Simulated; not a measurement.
Reactions of C₂H₇B₂N, SMILES `BC1BNC1`.

Gas-phase electronic energies from the program, PBE0-D4/def2-TZVP geometries. CCSD(T)/CBS is the MP2 limit (def2-TZVPP, def2-QZVPP) plus CCSD(T) − MP2 in def2-TZVPP, frozen cores. Elements past krypton have def2 core potentials. For Ge, Sn outer-core shells are correlated without core-valence functions, which leaves a few kJ/mol of doubt a bond. Scalar relativity is left out up to krypton. One conformer a species, not always the lowest.

Q: Order these by ΔE at CCSD(T)/CBS, lowest first. (Estimate.)
A. `BC1BNC1` + `O[CH2][GeH3]` → `BO[CH2][GeH3]` + `B1CCN1`
B. `BC1BNC1` + `N[SiH]1CN1` → `BN[SiH]1CN1` + `B1CCN1`
C. `BC1BNC1` + `F[CH2][SnH3]` → `[BH2][SnH2][CH2]F` + `B1CCN1`
D. `BC1BNC1` + `SBS` → `BSBS` + `B1CCN1`

A: A (-118.6 kJ/mol), B (-105.3 kJ/mol), D (-46.8 kJ/mol), C (+40.6 kJ/mol).

Largest T1 diagnostic: 0.015, for `BSBS`.

Wall-clock times of runs on species here: PBE0-D4/def2-TZVP vibrational analysis (7 runs), 46 s to 2.2 min each. They ran on 2 to 4 threads of various AMD EPYC, Arm Neoverse and Intel Xeon processors (where recorded). Some shared hosts; development build.
